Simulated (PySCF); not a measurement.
**Er(III) with different ligands**

Computed with PySCF 2.14.0, PBE, def2-SVP on the ligands, density fitting, scalar-relativistic core potentials, no spin-orbit coupling, vacuum. The metal has lcecp-1-SVP with ECP57. Each complex is relaxed within the symmetry of a template of the same shape. Distances are means of the shortest metal–ligand contacts, charges and spins Mulliken's; removal energies are rigid, with the ligand's formal charge and no counterpoise, so too large; for an anion taken off a cation in vacuum most of it is the attraction of opposite charges, and multiply charged cations can part far more cheaply with an electron moved from ligand to metal. lcecp potentials hold a fixed number of 4f electrons in the core, out of states, spins and gaps.

```json
{"complex": "Er(CH3)3", "point group": "C3", "M–first ligand (Å)": "2.343", "charge on M (e)": "0.85", "dipole (D)": "4.00", "removal of one first-named ligand (eV)": "9.56", "strongest infrared band, degenerate modes summed (cm⁻¹)": "–", "unstable modes (below −25 cm⁻¹)": "3 (soft)"}
{"complex": "Er(HCOO)3", "point group": "D3", "M–first ligand (Å)": "2.313", "charge on M (e)": "0.95", "dipole (D)": "0.00", "removal of one first-named ligand (eV)": "9.59", "strongest infrared band, degenerate modes summed (cm⁻¹)": "1583", "unstable modes (below −25 cm⁻¹)": "0"}
```

(1) What does the calculation give for Er(OH)3?

Members with unstable modes aren't minima as they stand: saddle points kept by symmetry or, where the modes are soft, flat surfaces and noise. Moved off a saddle point of the template and relaxed again: Er(CH3)3, Er(HCOO)3. One start shape was tried for each, so a minimum needn't be the lowest isomer.

## Answers

(1) point group: C3v, nearly D3h, M–first ligand (Å): 2.032, charge on M (e): 0.84, dipole (D): 0.07, removal of one first-named ligand (eV): 11.51, strongest infrared band, degenerate modes summed (cm⁻¹): 348, unstable modes (below −25 cm⁻¹): 0.
```xyz
7

Er    0.0000    0.0000    0.1171
O     2.0315    0.0000    0.1399
H     2.9968    0.0000    0.1597
O    -1.0157    1.7593    0.1399
H    -1.4984    2.5953    0.1597
O    -1.0157   -1.7593    0.1399
H    -1.4984   -2.5953    0.1597
```

Timing: 12 timed runs behind this (inputs of 7 to 13 atoms) took 1.4 s to 2.9 min of wall time each (median 43 s), on 2 to 4 threads of AMD EPYC 7R43 (Zen 3) or Arm Neoverse V1. The hosts were shared with other jobs, which can slow a run.
